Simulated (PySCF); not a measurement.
# Nuclear quadrupole coupling in `C=C(C)BC`

Species: C4H9B.
Cartesian coordinates in Å at the PBE0-D3(BJ)/def2-SVP level; atoms count from 1:
```
atom  x, y, z in Å
C1    -1.5641    1.2604    0.3763
C2    -0.6510    0.2684    0.3620
C3    -1.0458   -1.1584    0.6250
B4     0.8244    0.6605    0.0493
C5     2.0158   -0.3510   -0.0066
H6    -2.6280    1.0793    0.5772
H7    -1.2689    2.2961    0.1833
H8    -0.8241   -1.7965   -0.2467
H9    -2.1167   -1.2626    0.8564
H10   -0.4728   -1.5812    1.4665
H11    1.0556    1.8406   -0.1299
H12    2.6911   -0.1437   -0.8529
H13    1.7399   -1.4157   -0.0123
H14    2.6308   -0.1701    0.8969
```

Field gradients from the PBE0/pcSseg-1 density (PySCF, non-relativistic), principal values in atomic units, ordered |Vxx| ≤ |Vyy| ≤ |Vzz|:

| atom | Vxx | Vyy | Vzz |
| --- | --- | --- | --- |
| B4 | -0.2593 | -0.3088 | 0.5681 |

**Question.** Find the asymmetry η = (Vxx − Vyy)/Vzz and the couplings χ = eQV/h (234.96 MHz × Q in barn × V in au), with Q(11B) = 0.04059 b.

**Answer.** 
| atom | environment | nucleus | η | χzz (MHz) | χxx (MHz) | χyy (MHz) |
| --- | --- | --- | --- | --- | --- | --- |
| B4 | three-coordinate boron | 11B | 0.09 | 5.42 | -2.47 | -2.95 |

The tensor is traceless: Vxx + Vyy + Vzz = 0.

**Question.** What is Vzz at B4 in SI units (1 au = 9.71736 × 10²¹ V/m²)?

**Answer.** 0.5681 au = 5.521 × 10²¹ V/m².

**Question.** What couplings would deuterons (Q(2H) = 0.00286 b) have in place of the hydrogens, at this geometry?

**Answer.** 
```csv
atom,bonded to,bond length (Å),Vzz (au),η,χzz (kHz)
H6,C1,1.098,0.2970,0.03,200
H7,C1,1.094,0.3017,0.03,203
H8,C3,1.103,0.2892,0.02,194
H9,C3,1.101,0.2920,0.03,196
H10,C3,1.102,0.2896,0.03,195
H11,B4,1.216,0.1942,0.07,130
H12,C5,1.102,0.2968,0.02,199
H13,C5,1.100,0.2992,0.02,201
H14,C5,1.108,0.2896,0.02,195
```

One conformer (not necessarily the lowest) at the PBE0-D3(BJ)/def2-SVP geometry, without solvent, vibrations or thermal averaging. The small basis limits the accuracy of the gradients.

These values come from a run that also computed NMR shieldings. The run took 12 s of wall time (with the writing of density and orbital grids) on one thread, Arm Neoverse V2 (aarch64), shared host, and the process peaked at 0.67 GiB of memory.
